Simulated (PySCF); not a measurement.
Magnetic shielding above rings: a mixed set.

Probes without a nucleus sit at each ring's centroid and 1 Å off its mean plane on both sides; NICS is minus the shielding there, NICSzz its component along the normal. Level: GIAO PBE0/pcSseg-1 (PySCF, non-relativistic, gas phase) on the GFN2-xTB geometries, one conformer each. Atom numbers follow the mapped SMILES.

Problem. Order these rings by mean NICS(1)zz, lowest (most negative) first (ppm).
A. ring C3–C4–C5–S6–Si7–C8 in `[SiH3:1][CH2:2][C@@H:3]1[CH:4]=[CH:5][S:6][SiH2:7][CH2:8]1`
B. ring C3–C4–C6–C7 in `[CH:1]#[C:2][C:3]1=[C:4]([SiH3:5])[CH2:6][C@H:7]1[CH:8]=[CH2:9]`
C. ring Si2–C3–C4–C5 in `[OH:1][Si@@H:2]1[CH:3]=[CH:4][CH2:5]1`
D. ring C2–C3–N4–N5–C6–C7 in `[CH3:1][c:2]1[cH:3][n:4][n:5][cH:6][c:7]1[SiH3:8]`
E. ring N4–C5–C6–C7–C8 in `[H]/[N:1]=[CH:2]\[SiH2:3][n:4]1[cH:5][cH:6][cH:7][cH:8]1`
F. ring C4–C5–C6 in `[O:1]=[C:2]([OH:3])[C:4]1=[CH:5][C@@H:6]1[CH2:7][SiH2:8][F:9]`
G. ring C1–C2–O3–Si4–C5 in `[CH:1]1=[CH:2][O:3][SiH2:4][CH2:5]1`

Solution. E (-30.2), D (-27.8), F (-13.2), G (-3.0), A (0.0), B (1.1), C (2.5).

```tsv
SMILES	ring	NICS(0)	NICS(1)	NICS(1)zz	HOMA	rms pucker (Å)	ring atoms with four or more neighbours
[H]/N=C\[SiH2]n1cccc1	5-membered ring with N; formal bonds all aromatic	-12.8	-10.9	-30.2	0.82	0.00	0
Cc1cnncc1[SiH3]	6-membered ring with 2 N; formal bonds all aromatic	-5.2	-11.4	-27.8	0.98	0.00	0
O=C(O)C1=C[C@@H]1C[SiH2]F	3-membered carbocycle; formal bonds 1 double, 2 single	-29.0	-6.6	-13.2	–	0.00	1
C1=CO[SiH2]C1	5-membered ring with O and Si; formal bonds 1 double, 4 single	-3.5	-2.2	-3.0	–	0.00	2
[SiH3]C[C@@H]1C=CS[SiH2]C1	6-membered ring with S and Si; formal bonds 1 double, 5 single	-2.2	-2.3	0.0	–	0.23	3
C#CC1=C([SiH3])C[C@H]1C=C	4-membered carbocycle; formal bonds 1 double, 3 single	2.1	-2.3	1.1	–	0.00	2
O[Si@@H]1C=CC1	4-membered ring with Si; formal bonds 1 double, 3 single	1.3	-2.4	2.5	–	0.01	2
```

NICS(0) gives another order. The isotropic NICS(1) gives another order. HOMA uses Krygowski's 1993 parameters; it is left out where a ring has a four-coordinate atom, a triple bond, no multiple bond or a kind of bond without parameters. NICS(1) and NICS(1)zz are means over the two faces.

Timing: 7 timed runs behind this (PBE0/pcSseg-1 NMR shielding; inputs of 11 to 20 atoms) took 10 s to 1.7 min of wall time each (median 61 s), on one thread of Arm Neoverse N1 or Arm Neoverse V1 (where recorded). Some hosts were shared, so the times are rough.
